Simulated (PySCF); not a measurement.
DMF (C3H7NO), SMILES CN(C)C=O. Atoms are numbered in the order given.

```xyz
12

C     -0.7469     1.5847     0.0000
N     -0.0169     0.3488     0.0000
C      1.4213     0.4051     0.0000
C     -0.6472    -0.8569     0.0000
O     -0.1035    -1.9371     0.0000
H     -1.8266     1.3767     0.0000
H     -0.5138     2.1918     0.8924
H     -0.5138     2.1918    -0.8924
H      1.7994    -0.6252     0.0000
H      1.7981     0.9309    -0.8940
H      1.7981     0.9309     0.8940
H     -1.7586    -0.7393     0.0000
```

Geometry optimised at PBE0-D3(BJ)/def2-SVP. Other conformers were not sampled.

Method: ωB97X/def2-TZVP in PySCF.

Atomic charges (e):

```json
[
 {"atom": "C1", "meta-Löwdin": "-0.22", "Löwdin": "-0.30", "Mulliken": "-0.25", "IAO": "-0.29"},
 {"atom": "N2", "meta-Löwdin": "-0.13", "Löwdin": "0.12", "Mulliken": "-0.13", "IAO": "-0.19"},
 {"atom": "C3", "meta-Löwdin": "-0.24", "Löwdin": "-0.29", "Mulliken": "-0.28", "IAO": "-0.31"},
 {"atom": "C4", "meta-Löwdin": "0.32", "Löwdin": "-0.41", "Mulliken": "0.22", "IAO": "…"},
 {"atom": "O5", "meta-Löwdin": "-0.50", "Löwdin": "0.04", "Mulliken": "-0.40", "IAO": "…"},
 {"atom": "H6", "meta-Löwdin": "0.12", "Löwdin": "0.12", "Mulliken": "0.12", "IAO": "…"},
 {"atom": "H7", "meta-Löwdin": "0.11", "Löwdin": "0.12", "Mulliken": "0.13", "IAO": "…"},
 {"atom": "H8", "meta-Löwdin": "0.11", "Löwdin": "0.12", "Mulliken": "0.13", "IAO": "…"},
 {"atom": "H9", "meta-Löwdin": "0.15", "Löwdin": "0.14", "Mulliken": "0.17", "IAO": "…"},
 {"atom": "H10", "meta-Löwdin": "0.11", "Löwdin": "0.12", "Mulliken": "0.12", "IAO": "…"},
 {"atom": "H11", "meta-Löwdin": "0.11", "Löwdin": "0.12", "Mulliken": "0.12", "IAO": "…"},
 {"atom": "H12", "meta-Löwdin": "0.07", "Löwdin": "0.11", "Mulliken": "0.06", "IAO": "0.09"}
]
```

**Question.** Complete the blanks. (Estimate from the structure and the level; the computed values follow.)

**Answer.** 
- C4, IAO: 0.33
- O5, IAO: -0.50
- H6, IAO: 0.15
- H7, IAO: 0.14
- H8, IAO: 0.14
- H9, IAO: 0.18
- H10, IAO: 0.14
- H11, IAO: 0.14

**Question.** Give the Mayer and Wiberg (Löwdin basis) orders of the bonds. (Estimate from the structure and the level; the computed values follow.)

**Answer.** 
```csv
bond,Mayer,Wiberg
C1–N2,0.95,1.29
N2–C3,0.90,1.27
N2–C4,1.21,1.57
C4–O5,1.98,2.68
C1–H6,0.97,0.90
C1–H7,0.97,0.92
C1–H8,0.97,0.92
C3–H9,0.96,0.90
C3–H10,0.97,0.92
C3–H11,0.97,0.92
C4–H12,0.96,0.86
```
